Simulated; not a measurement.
All-electron atom: the silver ion Ag20+ in [Ar] 3d9. Method: Dirac Kohn-Sham, PBE, spin-unpolarised, spherical densities, finite nucleus; open shells are shared between the two j in proportion to 2j + 1; Fermi nuclear charge, rms radius 4.5454 fm; computed with a radial shooting solver on a logarithmic mesh with Libxc functionals.

Normalised radial functions P(r) = r R(r) (large component), r in bohr:

```
   r/bohr * 2p3/2, o 3d5/2, + 4p1/2 (the largest magnitude, 2.81, reaches the edge; | marks zero, & curves that meet)
 0.001208                             &
 0.001547                             &
 0.001983                             &
 0.002521                             &
  0.00323                             &
 0.004107                             &
 0.005263                             &*
 0.006744                             &*
 0.008573                             o+*
  0.01099                             o+*
  0.01408                             o+  *
   0.0179                             o +   *
  0.02293                             o +     *
  0.02939                             o  +       *
  0.03736                             |o  +          *
  0.04788                             | o  +              *
  0.06086                             |  o +                  *
  0.07799                             |   o+                    *
  0.09995                             |   +  o                   *
   0.1271                             |+        o             *
   0.1628                          +  |            o     *
   0.2086                      +      |           *   o
   0.2652                     +       |     *          o
   0.3399                        +    | *             o
   0.4356                             |*+         o
   0.5537                             *       o+
   0.7096                             *   o        +
    0.902                             *o         +
    1.156                             &     +
    1.481                             & +
    1.883                             &
    2.413                             &
```

2p3/2: eigenvalue -3888.4 eV, 0 radial nodes, <r> = 0.119 bohr, 90 % of the charge inside 0.193 bohr. 3d5/2: eigenvalue -917.82 eV, 0 radial nodes, <r> = 0.331 bohr, 90 % of the charge inside 0.519 bohr. 4p1/2 (empty): eigenvalue -516.02 eV, 2 radial nodes at r = 0.134, 0.414 bohr, <r> = 0.769 bohr, 90 % of the charge inside 1.10 bohr.

Timing: the run behind this took 0.11 s on one thread of Arm Neoverse N1. The host was shared, so the time is rough.
